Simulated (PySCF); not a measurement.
How methods differ on the ionisation energy of Am⁵¹⁺

Am⁵¹⁺ [Kr] 4d8 (3F) → Am⁵²⁺ [Kr] 4d7 (4F), as a difference of total energies. All numbers are calculated (PySCF 2.14, scalar relativity by spin-free X2C-1e, in an even-tempered Gaussian basis (18 s from 6.9 bohr⁻², ratio 2.5; 14 p from 9 bohr⁻², ratio 2.5; 8 d from 9 bohr⁻², ratio 2.5; 4 f from 42 bohr⁻², ratio 2.7; 3 g from 63 bohr⁻², ratio 2.7)). The calculations carry no spin-orbit coupling.

| method | ionisation energy (eV) |
| --- | --- |
| UHF | 3046.9 |
| TPSSh | 3048.4 |
| revPBE | 3048.9 |

Spin-orbit coupling is strong in these open shells (close to jj coupling). The scalar numbers leave it out and a first-order estimate fails, so it can dominate the gap to the real levels.

Breit and QED terms and the two-electron picture change are absent.

For comparison: 3021 ± 4 eV (theoretical estimate listed by NIST; NIST Atomic Spectra Database, ionization energies).
